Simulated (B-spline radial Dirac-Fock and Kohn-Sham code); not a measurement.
# Photoelectron lines of Hs⁴⁺ at Cu Kα (8047.8 eV)

System: the Hs⁴⁺ ion, configuration [Rn] 5f14 6d4 (predicted ground configuration).

The computed values come from an atomic code on a B-spline grid: independent-particle photoionisation in a Dirac-Hartree-Slater potential with a Latter tail, all multipoles, thresholds from Dirac-Fock ΔSCF. The asymmetry parameter β is from the dipole term alone. Kinetic energies are from the vacuum level. Open shells are spread statistically over j, without multiplet splitting.

The last column is dσ/dΩ = σ/(4π) · [1 + β P₂(cos θ)] at θ = 90° from the polarisation vector of linearly polarised light.

```
  subshell  electrons  binding (eV)  kinetic (eV)  σ (kb)     β  dσ/dΩ (kb/sr)
M3 (3p3/2)          4        6751.6        1296.2    33.2  1.00           1.32
M4 (3d3/2)          4        6005.5        2042.3    45.8  0.91           1.98
M5 (3d5/2)          6        5632.9        2414.9    58.6  1.15           1.99
   N1 (4s)          2        2684.4        5363.4    2.85  1.42         0.0662
N2 (4p1/2)          2        2450.0        5597.8    3.71  1.63         0.0547
N3 (4p3/2)          4        1855.1        6192.7    9.63  1.57          0.164
N4 (4d3/2)          4        1493.1        6554.7    9.35  1.39          0.228
N5 (4d5/2)          6        1393.2        6654.6    12.0  1.37          0.299
N6 (4f5/2)          6         916.0        7131.8    3.67  1.03          0.142
N7 (4f7/2)          8         887.9        7159.9    4.37  0.98          0.178
   O1 (5s)          2         714.0        7333.8   0.910  1.47         0.0193
O2 (5p1/2)          2         611.1        7436.7    1.13  1.70         0.0133
O3 (5p3/2)          4         449.0        7598.8    2.66  1.64         0.0380
O4 (5d3/2)          4         297.7        7750.1    2.18  1.45         0.0476
O5 (5d5/2)          6         273.9        7773.9    2.75  1.39         0.0664
O6 (5f5/2)          6         96.46        7951.3   0.639  1.03         0.0247
O7 (5f7/2)          8         92.07        7955.7   0.749  0.97         0.0306
   P1 (6s)          2         160.4        7887.4   0.216  1.48        0.00445
P2 (6p1/2)          2         123.5        7924.3   0.239  1.72        0.00268
P3 (6p3/2)          4         90.98        7956.8   0.494  1.66        0.00675
P4 (6d3/2)        1.6         50.24        7997.6   0.108  1.46        0.00232
P5 (6d5/2)        2.4         47.97        7999.8   0.133  1.39        0.00325
```

Branching ratios of the spin-orbit partners (statistical value in brackets): 3d 1.28 (1.50), 4p 2.60 (2.00), 4d 1.28 (1.50), 4f 1.19 (1.33), 5p 2.36 (2.00), 5d 1.26 (1.50), 5f 1.17 (1.33), 6p 2.07 (2.00), 6d 1.23 (1.50).
